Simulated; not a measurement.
Compare A (`C=CN[CH2][GaH2]`) with its isomer B (`C/N=[C](\C)[GaH2]`).

Isolated molecules relaxed with PBE0-D4/def2-TZVP; ΔE leaves out vibrations. CCSD(T)/CBS adds triple-zeta CCSD(T) − MP2 to the extrapolated MP2 energy (def2 sets, frozen cores). DFT in def2-TZVPP. B3LYP here is the variant with VWN-RPA as its local correlation; programs differ in this. For Ga outer-core shells are correlated without core-valence functions, which leaves a few kJ/mol of doubt a bond. Scalar relativity is left out up to krypton. Each species was taken in one conformer, which may not be the lowest.

Problem. Which is lower in electronic energy at CCSD(T)/CBS, and by how much? (Estimate.)

Solution. The program gave: A, by 7.1 kcal/mol.

Problem. Give E(B) − E(A) in kcal/mol with CCSD(T)/def2-TZVPP, B3LYP, MP2/def2-TZVPP, r2SCAN-D4, CCSD/def2-TZVPP, B2PLYP, HF/def2-TZVPP. (Best estimate.)

Solution. The calculation gave: CCSD(T)/def2-TZVPP 6.8, B3LYP 4.9, MP2/def2-TZVPP 8.6, r2SCAN-D4 10.1, CCSD/def2-TZVPP 5.6, B2PLYP 6.1, HF/def2-TZVPP 0.2. None reverses the order clearly.

Largest T1 diagnostic: 0.015.

In def2-TZVPP, CCSD(T) changes the Hartree–Fock value by +6.5 kcal/mol (the triples alone add +1.1 kcal/mol) and MP2 changes it by +8.4 kcal/mol. The D4 term adds +1.3 kcal/mol with B3LYP and +0.6 kcal/mol with PBE0; it sums over pairs of atoms, weighted by their polarisabilities, and B3LYP, whose exchange is more repulsive, gets the larger term.

Wall-clock times of runs on species here (13 atoms): PBE0-D4/def2-TZVPP single point (2 runs), 3 to 3.1 s each; r2SCAN-D4/def2-TZVPP single point (2 runs), 4.7 to 4.9 s each; CCSD(T)/def2-TZVPP single point (2 runs), 5.5 to 7.5 s each; PBE0-D4/def2-TZVP relaxation (2 runs), 21 to 41 s each. They ran on one NVIDIA H100 GPU, with 2 threads of AMD EPYC 7R13. The hosts and some GPUs were shared with other jobs. The program was a development build.
